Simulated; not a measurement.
Values are calculated unless marked as measured or tabulated.
Am I, configuration [Xe] 4f14 5d10 5f7 6s1 6p6 7s2 7p1 (not the ground configuration).

Code: a radial shooting solver on a logarithmic mesh with Libxc functionals. Model: non-relativistic Kohn-Sham, TPSS, spin-polarised, spherical densities, point nucleus; open shells are filled with parallel spins first (spin-orbit coupling, left out, can overturn this in heavy ions); meta-GGA in the generalised Kohn-Sham scheme; relativity is left out, which matters for an element this heavy.

Energy parts (hartree):
| part | energy |
|---|---|
| total | -27698.4277 |
| kinetic | 27693.0648 |
| electron-nucleus | -65699.7120 |
| Hartree | 10766.6046 |
| exchange-correlation | -458.3851 |

Orbitals (lengths in bohr, moments of r in powers of bohr; <r^-3> diverges for s and p1/2):
| orbital | occ. | eigenvalue (hartree) | <r^-3> | <r^2> | <1/r> |
|---|---|---|---|---|---|
| 1s up | 1 | -3948.377 | - | 0.0003381 | 94.46 |
| 1s down | 1 | -3948.375 | - | 0.0003381 | 94.46 |
| 2s up | 1 | -689.2224 | - | 0.005180 | 22.43 |
| 2s down | 1 | -689.2202 | - | 0.005180 | 22.43 |
| 2p up | 3 | -667.3960 | 31090 | 0.003801 | 22.47 |
| 2p down | 3 | -667.3941 | 31090 | 0.003801 | 22.47 |
| 3s up | 1 | -175.5879 | - | 0.03105 | 8.858 |
| 3s down | 1 | -175.5479 | - | 0.03105 | 8.859 |
| 3p up | 3 | -164.8652 | 7086 | 0.02830 | 8.822 |
| 3p down | 3 | -164.8286 | 7088 | 0.02829 | 8.823 |
| 3d up | 5 | -144.9030 | 1294 | 0.02135 | 8.775 |
| 3d down | 5 | -144.8760 | 1295 | 0.02134 | 8.776 |
| 4s up | 1 | -45.13039 | - | 0.1379 | 4.039 |
| 4s down | 1 | -45.11935 | - | 0.1379 | 4.038 |
| 4p up | 3 | -40.11959 | 1858 | 0.1380 | 3.962 |
| 4p down | 3 | -40.10617 | 1857 | 0.1380 | 3.962 |
| 4d up | 5 | -30.78906 | 312.8 | 0.1360 | 3.815 |
| 4d down | 5 | -30.76960 | 312.7 | 0.1359 | 3.815 |
| 4f up | 7 | -17.84329 | 81.96 | 0.1257 | 3.590 |
| 4f down | 7 | -17.80880 | 81.95 | 0.1255 | 3.590 |
| 5s up | 1 | -9.99144 | - | 0.5772 | 1.883 |
| 5s down | 1 | -9.85677 | - | 0.5736 | 1.891 |
| 5p up | 3 | -8.02144 | 447.8 | 0.6272 | 1.794 |
| 5p down | 3 | -7.87489 | 453.3 | 0.6226 | 1.803 |
| 5d up | 5 | -4.56513 | 63.29 | 0.7742 | 1.595 |
| 5d down | 5 | -4.39412 | 64.33 | 0.7678 | 1.605 |
| 5f up | 7 | -0.62529 | 8.811 | 1.623 | 1.129 |
| 5f down | 0 | -0.43811 | 8.646 | 1.754 | 1.111 |
| 6s up | 1 | -1.57781 | - | 2.841 | 0.8063 |
| 6s down | 0 | -1.42835 | - | 2.982 | 0.7841 |
| 6p up | 3 | -1.01895 | 72.73 | 3.553 | 0.7188 |
| 6p down | 3 | -0.89638 | 65.34 | 3.801 | 0.6916 |
| 7s up | 1 | -0.18513 | - | 20.47 | 0.2862 |
| 7s down | 1 | -0.15326 | - | 22.09 | 0.2779 |
| 7p up | 1 | -0.09312 | 6.092 | 30.29 | 0.2349 |
| 7p down | 0 | -0.06782 | 5.337 | 35.00 | 0.2207 |

The highest occupied level is 7p up at -2.534 eV. The configuration is held as typed, so some empty levels lie below it. The electron density at the nucleus is 6.196e+05 e/bohr^3. The density falls to 0.001 e/bohr^3 at r = 5.89 bohr.

Time and hardware: the run behind this took 0.34 s of wall time on one thread (processor not recorded).
